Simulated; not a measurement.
The americium ion Am+, 94 electrons, occupied as [Rn] 5f7 7s1 (the NIST ground configuration). All-electron calculation, non-relativistic Kohn-Sham, PBE, spin-polarised, spherical densities, point nucleus; open shells are filled with parallel spins first (spin-orbit coupling, left out, can overturn this in heavy ions); relativity is left out, which matters for an element this heavy. Program: a radial shooting solver on a logarithmic mesh with Libxc functionals.

Radial electron density D(r) = 4 pi r^2 rho(r):

```
   r/bohr * D(r) (the largest magnitude, 173, reaches the edge; | marks zero)
 0.001635 |    *
 0.002251 |       *
 0.003125 |            *
 0.004304 |                   *
 0.005927 |                           *
 0.008162 |                                   *
  0.01133 |                                      *
   0.0156 |                                     *
  0.02149 |                                    *
  0.02983 |                                          *
  0.04108 |                                                     *
  0.05657 |                                                      *
   0.0779 |                                                *
   0.1081 |                                                     *
   0.1489 |                                                 *
   0.2051 |                                    *
   0.2847 |                                         *
   0.3921 |                           *
     0.54 |             *
   0.7436 |            *
    1.032 |      *
    1.422 |   *
    1.958 | *
    2.718 |*
    3.742 *
    5.154 *
    7.097 *
    9.853 *
```

D(r) has 5 maxima, at r = 0.0120, 0.0490, 0.123, 0.287, 0.665 bohr, and minima at 0.0202, 0.0811, 0.212, 0.576 bohr, inside which lie 1.90, 11.47, 30.95, 62.40 electrons.

Timing: the calculation behind this took 0.26 s of wall time on one thread (processor not recorded).
